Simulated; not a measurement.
Nudged elastic band run: Cl₂H₂OSn

Input:

```yaml
crystal:
  periodic: [false, false, false]
  atoms:
    - { symbol: Sn, position_ang: [0.192869, -0.082154, 0.485776] }
    - { symbol: H, position_ang: [-0.203252, 0.138394, 2.139334] }
    - { symbol: O, position_ang: [2.162727, -0.345614, 0.368762] }
    - { symbol: H, position_ang: [2.436654, -0.483542, -0.559957] }
    - { symbol: Cl, position_ang: [-0.422519, 1.776492, -0.837578] }
    - { symbol: Cl, position_ang: [-0.896679, -1.955678, -0.456136] }
basis:
  gaussian: { orbitals: def2-SVP }
hamiltonian:
  xc: pbe
neb:
  order_check: false
  images: 5
  f_tol: 0.05
  max_iterations: 60
  final_atoms:
    - { symbol: Sn, position_ang: [-0.84961486, 0.30767096, 0.42958852] }
    - { symbol: H, position_ang: [1.70183999, -0.46328719, 1.72683615] }
    - { symbol: O, position_ang: [1.54289802, -0.04206465, 0.85773953] }
    - { symbol: H, position_ang: [1.51890027, -0.80978214, 0.22635726] }
    - { symbol: Cl, position_ang: [-0.36733125, 1.87035062, -1.35249997] }
    - { symbol: Cl, position_ang: [-0.27689218, -1.8149896, -0.7478205] }
  initial_path:
    images:
      - { positions_ang: [[0.192869, -0.082154, 0.485776], [-0.203252, 0.138394, 2.139334], [2.162727, -0.345614, 0.368762], [2.436654, -0.483542, -0.559957], [-0.422519, 1.776492, -0.837578], [-0.896679, -1.955678, -0.456136]] }
      - { positions_ang: [[0.12851208, -0.05391643, 0.3247683], [0.23265699, 0.09655262, 1.9586758], [2.13237963, -0.23320222, 0.45033198], [2.41724742, -0.6439378, -0.20459166], [-0.65652688, 1.84071117, -0.82997702], [-0.98446924, -1.95830934, -0.5590064]] }
      - { positions_ang: [[0.06415516, -0.02567886, 0.1637606], [0.66856598, 0.05471124, 1.7780176], [2.10203227, -0.12079045, 0.53190197], [2.39784085, -0.8043336, 0.15077368], [-0.89053476, 1.90493034, -0.82237605], [-1.07225949, -1.96094068, -0.66187681]] }
      - { positions_ang: [[-0.00020176, 0.00255871, 0.00275291], [1.10447497, 0.01286987, 1.5973594], [2.0716849, -0.00837867, 0.61347195], [2.37843427, -0.96472941, 0.50613903], [-1.12454265, 1.96914952, -0.81477507], [-1.16004973, -1.96357202, -0.76474721]] }
      - { positions_ang: [[-0.28333946, 0.10426279, 0.14503145], [1.30359664, -0.14584915, 1.64051832], [1.89542261, -0.01960733, 0.69489448], [2.09192294, -0.91308032, 0.41287844], [-0.87213885, 1.93621655, -0.9940167], [-0.86566388, -1.91404455, -0.75910497]] }
      - { positions_ang: [[-0.56647716, 0.20596688, 0.28730998], [1.50271832, -0.30456817, 1.68367723], [1.71916031, -0.03083599, 0.776317], [1.8054116, -0.86143123, 0.31961785], [-0.61973505, 1.90328359, -1.17325834], [-0.57127803, -1.86451707, -0.75346273]] }
      - { positions_ang: [[-0.84961486, 0.30767096, 0.42958852], [1.70183999, -0.46328719, 1.72683615], [1.54289802, -0.04206465, 0.85773953], [1.51890027, -0.80978214, 0.22635726], [-0.36733125, 1.87035062, -1.35249997], [-0.27689218, -1.8149896, -0.7478205]] }
```

Launched with:

```bash
$ dft run input.yaml --threads 2 --pin off --max-ram 3072MiB --backend cpu --events-out ev --progress --plain --runs-dir out
```

Output, in part (warnings, iteration lines, the closing report on the highest movable image, with atoms numbered from 0):

```
NEB end point (image 0): max|allowed force component| = 7.626e-3 eV/Å (the criterion of neb.relax_end_points is 1.000e-2)
NEB end point (image 6): max|allowed force component| = 2.738e-2 eV/Å (the criterion of neb.relax_end_points is 1.000e-2)
NEB iter   1: max|band force component| = 9.655e0 eV/Å  barrier→ = 2.1151 eV  barrier← = 3.2654 eV  Δτ_max = 0.1977 Å  (188 SCF iters)
NEB iter   2: max|band force component| = 1.295e0 eV/Å  barrier→ = 1.7430 eV  barrier← = 2.8934 eV  Δτ_max = 0.1976 Å  (158 SCF iters)
NEB iter   3: max|band force component| = 1.436e0 eV/Å  barrier→ = 1.4364 eV  barrier← = 2.5867 eV  Δτ_max = 0.1023 Å  (149 SCF iters)
NEB iter   4: max|band force component| = 5.863e-1 eV/Å  barrier→ = 1.5017 eV  barrier← = 2.6521 eV  Δτ_max = 0.1469 Å  (140 SCF iters)
NEB iter   5: max|band force component| = 7.368e-1 eV/Å  barrier→ = 1.5355 eV  barrier← = 2.6858 eV  Δτ_max = 0.0706 Å  (134 SCF iters)
NEB iter   6: max|band force component| = 5.434e-1 eV/Å  barrier→ = 1.4775 eV  barrier← = 2.6278 eV  Δτ_max = 0.0669 Å  (131 SCF iters)
NEB iter   7: max|band force component| = 2.321e-1 eV/Å  barrier→ = 1.4503 eV  barrier← = 2.6006 eV  CI = image 3  Δτ_max = 0.0232 Å  (131 SCF iters)
NEB iter   8: max|band force component| = 9.098e-2 eV/Å  barrier→ = 1.4478 eV  barrier← = 2.5981 eV  CI = image 3  Δτ_max = 0.0405 Å  (125 SCF iters)
NEB iter   9: max|band force component| = 7.750e-2 eV/Å  barrier→ = 1.4457 eV  barrier← = 2.5960 eV  CI = image 3  Δτ_max = 0.0316 Å  (128 SCF iters)
NEB iter  10: max|band force component| = 3.474e-2 eV/Å  barrier→ = 1.4449 eV  barrier← = 2.5952 eV  CI = image 3  Δτ_max = 0.0000 Å  (266 SCF iters)
Total energy: -32935.31047648 eV, -1210.3503356553 hartree
Atom 0 at    -0.197294     0.062207     0.409487 Å, force    -0.022951    -0.003690    -0.032198 eV/Å
Atom 1 at     0.898891    -0.100936     1.802215 Å, force     0.004965     0.006846    -0.004147 eV/Å
Atom 2 at     1.932813    -0.019056     0.465440 Å, force     0.003647     0.006822     0.002469 eV/Å
Atom 3 at     2.331173    -0.872094     0.182367 Å, force    -0.005655    -0.003900     0.000968 eV/Å
Atom 4 at    -0.813153     1.894893    -0.985357 Å, force     0.013100    -0.025903     0.023564 eV/Å
Atom 5 at    -0.882631    -1.917115    -0.733950 Å, force     0.006894     0.019825     0.009343 eV/Å
Dipole moment:     0.136200    -0.216147     0.411946 e Å
```

The run converged. Neighbouring images differ by up to 1.8 eV, so the band resolves the path poorly. A vibrational analysis at the climbing image gives one clearly imaginary mode, 1017i cm⁻¹: a first-order saddle point. The orbitals stay closed-shell, which can raise the energy where a bond breaks towards radicals; this wasn't checked here.

Final band (atoms are numbered from 1 in the order of the input):

```csv
image,path coordinate (Å),energy (eV),Sn1–H2 (Å),H2–O3 (Å)
0,0.00,0.00,1.71,2.99
1,0.70,0.06,1.72,2.97
2,1.40,0.55,1.71,2.46
3,2.10,1.44,1.78,1.69
4,2.75,-0.38,2.15,1.04
5,3.41,-1.02,2.78,0.98
6,4.07,-1.15,2.96,0.98
```

Time of the run: 77 s on 2 threads of Arm Neoverse V1, on a shared host, peak memory 0.13 GiB.
